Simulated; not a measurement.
A geometry optimisation was started from the structure below. [Si(OH)4]+, multiplicity 2.

```xyz
9

O      0.7442     1.2015    -0.8518
Si     0.0123     0.0472    -0.0112
O     -1.0379     0.6926     1.0387
O     -0.6732    -0.9988    -1.0869
O      0.9933    -0.9275     0.9149
H      0.9360     1.9741    -0.4172
H     -1.4126     0.1835     1.7493
H     -1.1277    -0.6291    -1.8306
H      1.5656    -1.5433     0.4949
```
Charge +1, spin multiplicity 2.

Problem. Where does a relaxation with PBE/def2-TZVP, unrestricted take it?

Solution. After 13 energy evaluations the energy has fallen by 12.7 kcal/mol and the intended bonds are there, in a shape that is tetrahedral. The end point (C2): minimum.

Final distances Si2–O1 1.632 Å, Si2–O3 1.650 Å, Si2–O4 1.650 Å, Si2–O5 1.632 Å; angles at Si2 105, 107, 107, 110, 110, 117°.

No other multiplicity that converged ends lower. At the end point <S²> = 0.75. Bonds are judged by distance (1.2 times the sum of covalent radii, 1.32 for bridging hydrogen, 1.5 where pieces are held stiffly; atoms across a flat four-ring of two O, N, S or halogen bridges, and doubly bridged s-block atoms, are not joined).
